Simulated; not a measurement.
Species: Sm. Configuration: [Kr] 4d10 4f7 5s1 5p6 6s2 (not the ground configuration).

All-electron calculation, scalar-relativistic Kohn-Sham, PBEsol, spin-polarised, spherical densities, finite nucleus; open shells are filled with parallel spins first (spin-orbit coupling, left out, can overturn this in heavy ions); Fermi nuclear charge, rms radius 5.0819 fm. Program: a radial shooting solver on a logarithmic mesh with Libxc functionals.

Energy parts (hartree):
| part | energy |
|---|---|
| total | -10421.6846 |
| kinetic | 11137.6068 |
| electron-nucleus | -25379.3882 |
| Hartree | 4052.1650 |
| exchange-correlation | -232.0682 |

Orbitals (lengths in bohr, moments of r in powers of bohr; <r^-3> diverges for s and p1/2; r(max) is where P^2 peaks):
| orbital | occ. | eigenvalue (hartree) | <r^4> | r(max) | <r> | <r^-3> |
|---|---|---|---|---|---|---|
| 1s up | 1 | -1714.371 | 1.319e-06 | 0.01450 | 0.02275 | - |
| 1s down | 1 | -1714.368 | 1.319e-06 | 0.01450 | 0.02275 | - |
| 2s up | 1 | -280.0704 | 0.0002122 | 0.08218 | 0.09704 | - |
| 2s down | 1 | -280.0667 | 0.0002122 | 0.08218 | 0.09703 | - |
| 2p up | 3 | -249.8833 | 0.0001573 | 0.06636 | 0.08548 | 10160 |
| 2p down | 3 | -249.8800 | 0.0001573 | 0.06636 | 0.08548 | 10160 |
| 3s up | 1 | -61.26600 | 0.008352 | 0.2338 | 0.2551 | - |
| 3s down | 1 | -61.18805 | 0.008323 | 0.2337 | 0.2549 | - |
| 3p up | 3 | -51.82649 | 0.008735 | 0.2291 | 0.2535 | 2099 |
| 3p down | 3 | -51.74892 | 0.008699 | 0.2290 | 0.2532 | 2103 |
| 3d up | 5 | -39.02676 | 0.007052 | 0.1877 | 0.2311 | 285.2 |
| 3d down | 5 | -38.96632 | 0.007009 | 0.1876 | 0.2308 | 285.8 |
| 4s up | 1 | -12.14671 | 0.2107 | 0.5398 | 0.5804 | - |
| 4s down | 1 | -11.95468 | 0.2100 | 0.5396 | 0.5800 | - |
| 4p up | 3 | -9.05050 | 0.2778 | 0.5636 | 0.6150 | 460.7 |
| 4p down | 3 | -8.85721 | 0.2768 | 0.5633 | 0.6144 | 460.9 |
| 4d up | 5 | -4.70773 | 0.4570 | 0.5888 | 0.6742 | 51.62 |
| 4d down | 5 | -4.51106 | 0.4570 | 0.5882 | 0.6736 | 51.67 |
| 4f up | 7 | -0.10002 | 9.685 | 0.6219 | 1.046 | 5.855 |
| 5s up | 1 | -1.63997 | 7.379 | 1.262 | 1.407 | - |
| 5s down | 0 | -1.48480 | 8.151 | 1.276 | 1.437 | - |
| 5p up | 3 | -0.89939 | 15.05 | 1.432 | 1.651 | 61.87 |
| 5p down | 3 | -0.77783 | 17.85 | 1.464 | 1.711 | 55.87 |
| 6s up | 1 | -0.13974 | 630.2 | 3.578 | 4.196 | - |
| 6s down | 1 | -0.12601 | 771.4 | 3.775 | 4.413 | - |

The highest occupied level is 4f up at -2.722 eV. The configuration is held as typed, so some empty levels lie below it. Spin moment in Bohr magnetons: 8.

Run time: the run behind this took 0.33 s of wall time on one thread (processor not recorded).
